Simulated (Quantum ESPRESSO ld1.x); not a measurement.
The numbers below are computed, except where a source is named.
Species: At XXV. Configuration: [Kr] 4d10 4f14 5s1 (the NIST ground configuration). Level of theory: Dirac Kohn-Sham, PBE, spin-unpolarised, spherical densities, point nucleus (ld1.x of Quantum ESPRESSO 7.5).

Unscreened Slater integrals over Kohn-Sham orbitals (eV). Large and small components are both included. Empty in this configuration: 5d3/2, 5d5/2, 5p1/2, 5p3/2, 6s1/2.

| integral | value |
|---|---|
| F0(6s1/2,6s1/2) | 20.391 |
| F0(6s1/2,5d5/2) | 23.116 |
| G2(6s1/2,5d5/2) | 3.7983 |
| F0(6s1/2,5d3/2) | 23.220 |
| G2(6s1/2,5d3/2) | 3.5955 |
| F0(6s1/2,5p3/2) | 23.555 |
| G1(6s1/2,5p3/2) | 2.6657 |
| F0(6s1/2,5p1/2) | 23.939 |
| G1(6s1/2,5p1/2) | 2.4425 |
| F0(5d5/2,5d5/2) | 28.865 |
| F2(5d5/2,5d5/2) | 15.335 |
| F4(5d5/2,5d5/2) | 10.636 |
| F0(5d5/2,5d3/2) | 29.102 |
| F2(5d5/2,5d3/2) | 15.452 |
| G2(5d5/2,5d3/2) | 15.414 |
| G4(5d5/2,5d3/2) | 10.692 |
| F0(5d5/2,5p3/2) | 29.868 |
| F2(5d5/2,5p3/2) | 15.864 |
| G1(5d5/2,5p3/2) | 20.030 |
| G3(5d5/2,5p3/2) | 12.804 |
| F0(5d5/2,5p1/2) | 30.704 |
| G3(5d5/2,5p1/2) | 12.248 |
| F0(5d3/2,5d3/2) | 29.348 |
| F2(5d3/2,5d3/2) | 15.591 |
| F0(5d3/2,5p3/2) | 30.143 |
| F2(5d3/2,5p3/2) | 16.060 |
| G1(5d3/2,5p3/2) | 20.361 |
| G3(5d3/2,5p3/2) | 13.029 |
| F0(5d3/2,5p1/2) | 31.016 |
| G1(5d3/2,5p1/2) | 19.871 |
| F0(5p3/2,5p3/2) | 31.041 |
| F2(5p3/2,5p3/2) | 16.756 |
| F0(5p3/2,5p1/2) | 32.028 |
| G2(5p3/2,5p1/2) | 16.689 |
| F0(5p1/2,5p1/2) | 33.183 |

Cost: the run behind this took 0.83 s on one thread (processor not recorded).
